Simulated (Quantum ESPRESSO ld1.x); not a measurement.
These are the eigenvalues of the occupied orbitals of an atom or ion with whole-number occupations (Ry). All-electron calculation, scalar-relativistic Kohn-Sham, LDA (Slater exchange, Perdew-Wang correlation), spin-polarised, spherical densities, point nucleus. Program: ld1.x of Quantum ESPRESSO 7.5.

1s up: -7448.58
1s down: -7448.58
2s up: -1362.71
2s down: -1362.71
2p up: -1151.85
2p down: -1151.85
3s up: -336.111
3s down: -336.111
3p up: -276.718
3p down: -276.718
3d up: -220.779
3d down: -220.779
4s up: -81.2528
4s down: -81.2526
4p up: -61.8180
4p down: -61.8177
4d up: -40.7996
4d down: -40.7993
4f up: -17.9667
4f down: -17.9664
5s up: -16.3083
5s down: -16.3078
5p up: -10.5490
5p down: -10.5483
5d up: -4.23834
5d down: -4.23728
6s up: -2.10727
6s down: -2.10518
6p up: -0.90694
6p down: -0.90079
7s up: -0.18350

Which element is it, and in what charge state? The configuration may be excited. Open shells, if any, are filled with parallel spins first.

Answer. Z = 87, francium, charge 0: Fr in [Rn] 7s1. The list shows which subshells hold electrons but not how many an open one holds; the 1s level, -3724.3 hartree, gives Z - s = 86.3 by -(Z - s)^2/2, which with screening and relativity narrows Z to a few neighbours, and the depths of the outer levels then fix element, charge and occupations together.

Time and hardware: the calculation behind this took 1.9 s on one thread (processor not recorded).
